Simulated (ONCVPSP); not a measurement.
## PBE ONCV dataset for Pa (Z = 91), scalar-relativistic all-electron reference.

protactinium, optimised norm-conserving Vanderbilt (ONCV), made with ONCVPSP 4.0.1 (PBE, scalar-relativistic). Core [Xe] 4f14, reference 5d10 5f2 6s2 6p6 6d1 7s1 (charge +1). Waves: 6s+7s: rc 2.25 bohr, ncon 4, nbas 8, qcut 5.2 1/bohr, 2 projectors; 6p: rc 2.95 bohr, ncon 4, nbas 8, qcut 3.6 1/bohr, 1 projector; 5d+6d: rc 1.35 bohr, ncon 4, nbas 9, qcut 9.4 1/bohr, 3 projectors, debl 0.6 Ha; 5f: rc 2.05 bohr, ncon 4, nbas 8, qcut 7.2 1/bohr, 1 projector. Local part: polynomial inside 1.10 bohr (lpopt 3, dvloc0 0 Ha). Core correction: none.

All-electron outer shells of the reference configuration (PBE, scalar-relativistic, ld1.x):

```tsv
shell	level (eV)	outermost node (bohr)	outermost maximum (bohr)
5p	-202.86	0.41	0.71
5d	-99.05	0.43	0.82
6s	-51.64	0.80	1.39
6p	-28.36	0.91	1.65
7s	-9.12	1.79	3.41
5f	-8.26	0.45	1.11
6d	-7.81	1.10	2.40
```

Calculated quality:

* Cutoffs needed: 38 Ha and 44 Ha (the cutoffs (Ha) at which the residual kinetic energy of the hardest occupied pseudo-wave falls to 1 and 0.1 mHa per electron)
* Ghost test: ghosts flagged at negative energy: s at -177.2 eV, p at -79.2 eV; no localised positive-energy state flagged; a true bound ghost makes a file unfit for plane-wave use
* Largest excitation error: -5.3 meV (all-electron minus pseudo) for 5d10 5f2 6s2 6p6 6d1 7s0, out of 4 test configurations

Generation and tests took about 4.9 s on one core of a shared server CPU.
